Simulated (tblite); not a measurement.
Parent: `[CH3:1]/[C:2](=[CH:3]/[SiH3:4])[CH:5]([Cl:6])[Cl:7]` with C1–C2–C5–Cl6 59°, C4H8Cl2Si.

Computed geometry: GFN2-xTB, gas phase. One conformer each, not checked by frequencies here.

```csv
coordinate of the parent,value
C1–C2,1.497 Å
C2=C3,1.332 Å
C3–Si4,1.885 Å
C2–C5,1.493 Å
C5–Cl6,1.784 Å
C5–Cl7,1.787 Å
C1–C2–C3,123.8°
C1–C2–C5,115.5°
C3–C2–C5,120.7°
C2–C3–Si4,128.0°
C2–C5–Cl6,111.2°
C2–C5–Cl7,110.7°
Cl6–C5–Cl7,108.9°
```

Question: How does the shared frame change in `[CH3:1]/[C:2](=[C:3](\[SiH3:4])[CH2:5][Cl:6])[CH:7]([Cl:8])[Cl:9]` with C2–C3–C5–Cl6 75°, C1–C2–C7–Cl8 -77°, C5H9Cl3Si? Atoms pair as C1 = C1, C2 = C2, C3 = C3, Si4 = Si4, C5 = C7, Cl6 = Cl9, Cl7 = Cl8 (parent first).

Answer: 
```
    parent    relative  value in the relative  change
     C1–C2       C1–C2                1.496 Å  -0.001
     C2=C3       C2=C3                1.339 Å  +0.007
    C3–Si4      C3–Si4                1.900 Å  +0.015
     C2–C5       C2–C7                1.499 Å  +0.006
    C5–Cl6      C7–Cl9                1.779 Å  -0.005
    C5–Cl7      C7–Cl8                1.796 Å  +0.009
  C1–C2–C3    C1–C2–C3                 123.3°    -0.5
  C1–C2–C5    C1–C2–C7                 114.6°    -0.9
  C3–C2–C5    C3–C2–C7                 122.1°    +1.4
 C2–C3–Si4   C2–C3–Si4                 121.9°    -6.1
 C2–C5–Cl6   C2–C7–Cl9                 111.6°    +0.4
 C2–C5–Cl7   C2–C7–Cl8                 109.1°    -1.6
Cl6–C5–Cl7  Cl9–C7–Cl8                 108.9°     0.0
```

Of the parent's bonds, C3–Si4 changes most (+0.015 Å). Bonds of the relative outside the shared frame: C3–C5 1.496, C5–Cl6 1.802 Å.

Question: How does the shared frame change in `[CH3:1]/[C:2](=[C:3](\[SiH3:4])[CH:5]([Cl:6])[Cl:7])[CH:8]([Cl:9])[Cl:10]` with C2–C3–C5–Cl6 64°, C1–C2–C8–Cl9 -67°, C5H8Cl4Si? Atoms pair as C1 = C1, C2 = C2, C3 = C3, Si4 = Si4, C5 = C8, Cl6 = Cl9, Cl7 = Cl10 (parent first).

Answer: 
```tsv
parent	relative	value in the relative	change
C1–C2	C1–C2	1.496 Å	-0.001
C2=C3	C2=C3	1.340 Å	+0.008
C3–Si4	C3–Si4	1.901 Å	+0.016
C2–C5	C2–C8	1.498 Å	+0.005
C5–Cl6	C8–Cl9	1.788 Å	+0.004
C5–Cl7	C8–Cl10	1.783 Å	-0.004
C1–C2–C3	C1–C2–C3	122.3°	-1.5
C1–C2–C5	C1–C2–C8	114.2°	-1.3
C3–C2–C5	C3–C2–C8	123.4°	+2.7
C2–C3–Si4	C2–C3–Si4	121.2°	-6.8
C2–C5–Cl6	C2–C8–Cl9	109.4°	-1.8
C2–C5–Cl7	C2–C8–Cl10	109.9°	-0.8
Cl6–C5–Cl7	Cl9–C8–Cl10	109.2°	+0.3
```

Of the parent's bonds, C3–Si4 changes most (+0.016 Å). Bonds of the relative outside the shared frame: C3–C5 1.488, C5–Cl6 1.795, C5–Cl7 1.791 Å.

Timing: 3 timed runs behind this (GFN2-xTB geometry optimisation; inputs of 15 to 18 atoms) took 1.2 to 1.9 s of wall time each, on one thread of Arm Neoverse N1. The hosts were shared with other jobs, which can slow a run.
